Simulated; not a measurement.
C2H6O2S2W⁺, that is WO2(SMe)2 with one electron fewer. Total charge 1; doublet. Geometry r2SCAN-D4/def2-SVP; atoms count from 1.

Cartesian coordinates in Å:
```
W -0.570 -0.194 1.453
O -1.172 -0.672 2.974
O -0.490 1.505 1.328
S -1.948 -1.130 -0.243
C -2.074 0.091 -1.579
H -3.071 0.556 -1.482
H -2.045 -0.475 -2.523
H -1.294 0.861 -1.544
S 1.559 -1.197 1.120
C 2.598 0.002 0.240
H 3.162 -0.567 -0.516
H 3.314 0.394 0.984
H 2.030 0.826 -0.212
```

In the def2 sets W takes a core potential; there is no spin–orbit coupling.

**Question.** Estimate the Mulliken populations from the PBE0/def2-TZVP orbitals of the program.

**Answer.** 
| atom | charge (e) | spin (α − β) | d electrons |
| --- | --- | --- | --- |
| W1 | 1.17 | -0.22 | 3.75 |
| O2 | -0.35 | 0.03 | – |
| O3 | -0.38 | 0.01 | – |
| S4 | 0.01 | 0.56 | – |
| C5 | -0.34 | -0.01 | – |
| H6 | 0.22 | 0.03 | – |
| H7 | 0.21 | 0.01 | – |
| H8 | 0.19 | 0.00 | – |
| S9 | 0.01 | 0.56 | – |
| C10 | -0.34 | -0.01 | – |
| H11 | 0.21 | 0.01 | – |
| H12 | 0.21 | 0.03 | – |
| H13 | 0.19 | 0.00 | – |
Mulliken values depend strongly on the basis.

**Question.** Where does the spin sit?

**Answer.** Summed by element: W -0.22, O 0.04, S 1.12, C -0.03, H 0.08, of 1 unpaired in all. Largest on single atoms: S9 0.56, S4 0.56, W1 -0.22.

**Question.** And the Mayer bond orders between heavy atoms (over 0.3)?

**Answer.** W1–O2 2.10 (1.70 Å); W1–O3 2.11 (1.71 Å); W1–S4 1.06 (2.38 Å); W1–S9 1.06 (2.38 Å); S4–C5 0.99 (1.81 Å); S9–C10 0.99 (1.81 Å).
